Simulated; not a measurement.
Reaction (hydrogenolysis of a B–Se bond): `CB(C)[SeH]` + H₂ → `CBC` + H₂Se

Calculated with an electronic-structure code (gas phase, PBE0-D4/def2-TZVP geometries, no zero-point term in ΔE). CCSD(T)/CBS adds triple-zeta CCSD(T) − MP2 to the extrapolated MP2 energy (def2 sets, frozen cores). This one scheme is used for every species. Functionals use def2-TZVPP. For Se outer-core shells are correlated without core-valence functions, which leaves a few kJ/mol of doubt a bond. Scalar relativity is left out up to krypton. One conformer a species, not always the lowest.

| level | ΔE (kJ/mol) |
| --- | --- |
| r2SCANh | 69.5 |
| HF/def2-SVP | 34.6 |

(1) What does CCSD(T)/CBS give? (An estimate is asked.)

Largest T1 diagnostic among the species: 0.011.

Answers

(1) The calculation gave: +72.1 kJ/mol. The listed levels differ from it by -2.6, -37.5 kJ/mol.

In def2-TZVPP, CCSD(T) changes the Hartree–Fock value by +34.0 kJ/mol (the triples alone add +7.3 kJ/mol) and MP2 changes it by +44.5 kJ/mol. The D4 term adds +12.3 kJ/mol with B3LYP and +6.6 kJ/mol with PBE0; it sums over pairs of atoms, weighted by their polarisabilities, and B3LYP, whose exchange is more repulsive, gets the larger term. Leaving LDA and LC-ωPBE aside and taking each functional with its dispersion term where it has one, the values, not all of them listed here, spread over 21.1 kJ/mol, from CAM-B3LYP-D4 to revPBE-D4. LDA lies +7.6 kJ/mol from PBE without D4.

B3LYP here is the variant with VWN-RPA as its local correlation; programs differ in this.

CCSD(T)/CBS has its own doubt, a few kJ/mol and more with outer-core shells, so smaller differences from it don't rank the levels.

Wall times of runs on species here (2 to 11 atoms): revPBE-D4/def2-TZVPP single point (4 runs), 0.1 to 2.7 s each; CCSD(T)/def2-SVP single point (4 runs), 0.1 to 5 s each; B3LYP-D4/def2-TZVPP single point (4 runs), 0.1 to 4.4 s each; PBE0-D4/def2-TZVP vibrational analysis (4 runs), 0.15 s to 1.9 min each. They ran on 2 to 4 threads of AMD EPYC 7R13 or Arm Neoverse V2 (where recorded). Some hosts were shared, so the times are rough. The program was a development build.
